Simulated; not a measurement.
A made-up structure of CHBBrF, closed shell:

F1  (0.949, 1.737, -0.382)
C2  (-0.113, 0.724, -0.020)
B3  (0.100, -0.825, 0.031)
Br4  (0.254, -2.861, 0.132)
H5  (-1.191, 1.224, 0.239)
(Å)

It is relaxed with PBE-D4/def2-SVP and then PBE0-D4/def2-TZVP. Atoms count as bonded within 1.22 times the sum of their covalent radii (H–H: 0.88 Å). The end point is not checked to be a true minimum.

Q: Does its bonding change? (Judge from chemistry; the calculation decides.)

A: The calculation gives: No: no bond forms or breaks.

Where it ends: The first stage lowers the energy by 1.34 eV in 8 steps. It ends as CHBBrF ([F][CH][B][Br]):
```
atom    x (Å)    y (Å)    z (Å)
  F1   0.8478   1.5510  -0.3412
  C2  -0.1005   0.6464  -0.0181
  B3   0.0895  -0.7363   0.0275
 Br4   0.2271  -2.5542   0.1182
  H5  -1.0638   1.0930   0.2137
```

Labels in which every atom is bracketed show which atoms are joined, not bond orders.

For scale, one of the runs: PBE0-D4/def2-TZVP relaxation, 147 basis functions, launched by `dft run in.yaml --threads 2 --pin off --events-out ev --progress --plain --max-ram 4352MiB`. Hardware: 2 CPU threads of an Arm Neoverse V1, shared host. Wall time about 27 s.
